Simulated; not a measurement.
Calculated with an electronic-structure code (gas phase, PBE0-D4/def2-TZVP geometries, no zero-point term in ΔE). CBS: MP2 limit from def2 TZ/QZ plus the TZ coupled-cluster correction, frozen cores. This one scheme is used for every species. Functionals use def2-TZVPP. B3LYP here is the variant with VWN-RPA as its local correlation; programs differ in this. Each species was taken in one conformer, which may not be the lowest.

Reaction (substitution at a C–S bond): `OC(S)SS` + `[SiH3]S` → `OC(S)S[SiH3]` + `SS`

(1) Is it downhill or uphill in electronic energy at CCSD(T)/CBS, and by how much? (An estimate is asked.)

(2) What do these levels give: PBE0-D4, B3LYP-D4, ωB97X-V, r2SCAN, PBE0, HF/def2-TZVPP, CCSD/def2-TZVPP, CCSD(T)/def2-TZVPP, MP2/def2-QZVPP, HF/CBS(def2), MP2/CBS(def2), CCSD/CBS(def2)? (An estimate is asked.)

Largest T1 diagnostic among the species: 0.013.

Results:

(1) The program gave: Uphill: ΔE = +21.4 kJ/mol.

(2) The calculation gave: PBE0-D4 23.5, B3LYP-D4 22.2, ωB97X-V 21.2, r2SCAN 25.0, PBE0 22.8, HF/def2-TZVPP 14.1, CCSD/def2-TZVPP 19.6, CCSD(T)/def2-TZVPP 21.5, MP2/def2-QZVPP 24.2, HF/CBS(def2) 13.4, MP2/CBS(def2) 24.4, CCSD/CBS(def2) 19.6 kJ/mol.

In def2-TZVPP, CCSD(T) changes the Hartree–Fock value by +7.5 kJ/mol (the triples alone add +1.9 kJ/mol) and MP2 changes it by +10.4 kJ/mol.

Wall-clock times of runs on species here (4 to 11 atoms): PBE0-D4/def2-TZVPP single point (4 runs), 0.65 to 3.5 s each; CCSD(T)/def2-TZVPP single point (4 runs), 2.1 s to 2.8 min each. They ran on 2 to 4 threads of Arm Neoverse V2 (where recorded). Some hosts were shared, so the times are rough. The program was a development build.
